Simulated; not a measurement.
`[SiH3]C[Se][SiH3]` → `[SiH3]C[SeH]` + `[SiH2]`  (silylene loss)

Gas-phase electronic energies from the program, PBE0-D4/def2-TZVP geometries. CBS: MP2 limit from def2 TZ/QZ plus the TZ coupled-cluster correction, frozen cores. This one scheme is used for every species. DFT in def2-TZVPP. B3LYP here is the variant with VWN-RPA as its local correlation; programs differ in this. For Se outer-core shells are correlated without core-valence functions, which leaves a few kJ/mol of doubt a bond. Scalar relativity is left out up to krypton. Each species was taken in one conformer, which may not be the lowest.

CCSD(T)/CBS gives +295.4 kJ/mol.

(1) Another level gave +308.7 kJ/mol. Which?
A. B3LYP/def2-TZVPP
B. MP2/def2-TZVPP
C. PBE0/def2-TZVPP
D. SCS-MP2/def2-TZVPP

Largest T1 diagnostic among the species: 0.014.

Results:

(1) B. MP2/def2-TZVPP 308.7, SCS-MP2/def2-TZVPP 294.1, PBE0 298.4, B3LYP 272.8 kJ/mol.

The D4 term adds +16.8 kJ/mol with B3LYP and +9.2 kJ/mol with PBE0; it sums over pairs of atoms, weighted by their polarisabilities, and B3LYP, whose exchange is more repulsive, gets the larger term. In def2-TZVPP, CCSD(T) changes the Hartree–Fock value by +13.2 kJ/mol (the triples alone add +5.5 kJ/mol) and MP2 changes it by +37.4 kJ/mol.

CCSD(T)/CBS has its own doubt, a few kJ/mol and more with outer-core shells, so smaller differences from it don't rank the levels.

Wall times of runs on species here (3 to 12 atoms): PBE0-D4/def2-TZVPP single point (3 runs), 0.25 to 4.4 s each; CCSD(T)/def2-TZVPP single point (3 runs), 0.35 s to 3.4 min each. They ran on 2 to 4 threads of AMD EPYC 7B13 or Arm Neoverse V1 (where recorded). Some hosts were shared, so the times are rough. The program was a development build.
